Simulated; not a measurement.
Gas-phase electronic energies from the program, PBE0-D4/def2-TZVP geometries. CCSD(T)/CBS adds triple-zeta CCSD(T) − MP2 to the extrapolated MP2 energy (def2 sets, frozen cores). This one scheme is used for every species, atoms too. Functionals use def2-TZVPP. B3LYP here is the variant with VWN-RPA as its local correlation; programs differ in this. No spin–orbit coupling; open shells (•) take unrestricted orbitals. Spin–orbit coupling would lower the free atoms: a little for C, O, Si.

Consider the atomization: `[SiH3]C1O[SiH2]O1` → C• + 6 H• + 2 O• + 2 Si•.

```
             level  ΔE (kcal/mol)  difference from CCSD(T)/CBS
            PBE-D4          944.9                          5.4
         r2SCAN-D4          937.6                         -1.9
           PBE0-D4          928.1                        -11.4
          B3LYP-D4          932.6                         -6.9
           ωB97X-V          943.9                          4.4
           ωB97M-V          940.2                          0.7
            B2PLYP          924.1                        -15.4
               PBE          938.9                         -0.6
            r2SCAN          936.1                         -3.4
              PBE0          923.1                        -16.4
             B3LYP          922.9                        -16.6
     HF/def2-TZVPP          669.8                       -269.7
    MP2/def2-TZVPP          928.3                        -11.2
SCS-MP2/def2-TZVPP          926.5                        -13.0
   CCSD/def2-TZVPP          897.6                        -41.9
CCSD(T)/def2-TZVPP          911.8                        -27.7
     HF/def2-QZVPP          672.0                       -267.5
    MP2/def2-QZVPP          944.9                          5.4
SCS-MP2/def2-QZVPP          945.1                          5.6
      HF/CBS(def2)          672.4                       -267.1
     MP2/CBS(def2)          956.0                         16.5
    CCSD/CBS(def2)          925.2                        -14.3
       CCSD(T)/CBS          939.5                            0
```

Largest T1 diagnostic among the species: 0.013.

From PBE to PBE0 (25 % exact exchange), in def2-TZVPP and without D4, ΔE moves by −15.8 kcal/mol: exact exchange takes away binding that semilocal exchange gives to molecules. The D4 term adds +9.7 kcal/mol with B3LYP and +5.1 kcal/mol with PBE0; it sums over pairs of atoms, weighted by their polarisabilities, and B3LYP, whose exchange is more repulsive, gets the larger term. In def2-TZVPP, CCSD(T) changes the Hartree–Fock value by +242.0 kcal/mol (the triples alone add +14.2 kcal/mol) and MP2 changes it by +258.5 kcal/mol; breaking electron pairs costs correlation energy, which Hartree–Fock lacks.

For atomizations the MP2-based limit and the directly extrapolated one differ by several kJ/mol either way, and by 10 to 25 for some Ge, Se and Sn compounds, so smaller differences from it don't rank the levels.

Wall-clock times of runs on species here (11 atoms): PBE-D4/def2-TZVPP single point, 2.1 s; B3LYP-D4/def2-TZVPP single point, 4.1 s; r2SCAN-D4/def2-TZVPP single point, 4.4 s; wB97M-V/def2-TZVPP single point, 10 s; MP2/def2-QZVPP single point, 19 s; CCSD(T)/def2-TZVPP single point, 2.1 min. They ran on 4 threads of Arm Neoverse V2. The hosts were shared with other jobs. The program was a development build.
